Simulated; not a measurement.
Results of a calculation; reference values are marked as such.
All-electron atom: Po23+ in [Kr] 4d10 4f14 5s1. Code: a radial shooting solver on a logarithmic mesh with Libxc functionals. Model: non-relativistic Kohn-Sham, LB94 model potential, spin-polarised, spherical densities, point nucleus; open shells are filled with parallel spins first (spin-orbit coupling, left out, can overturn this in heavy ions); relativity is left out, which matters for an element this heavy.

Radial electron density D(r) = 4 pi r^2 rho(r):

```
   r/bohr * D(r) (the largest magnitude, 153, reaches the edge; | marks zero)
 0.001717 |   *
 0.002236 |      *
 0.002911 |         *
 0.003791 |              *
 0.004936 |                    *
 0.006428 |                          *
  0.00837 |                                 *
   0.0109 |                                     *
  0.01419 |                                      *
  0.01848 |                                    *
  0.02406 |                                   *
  0.03133 |                                       *
   0.0408 |                                                *
  0.05312 |                                                      *
  0.06917 |                                                   *
  0.09007 |                                             *
   0.1173 |                                                *
   0.1527 |                                                  *
   0.1989 |                                       *
    0.259 |                              *
   0.3372 |                                  *
   0.4391 |                            *
   0.5717 |             *
   0.7444 |   *
   0.9694 |*
    1.262 *
    1.644 *
     2.14 *
```

D(r) has 4 maxima, at r = 0.0134, 0.0557, 0.142, 0.351 bohr, and minima at 0.0233, 0.0945, 0.259 bohr, inside which lie 1.93, 11.49, 31.11 electrons.

Time and hardware: the run behind this took 0.14 s of wall time on one thread (processor not recorded).
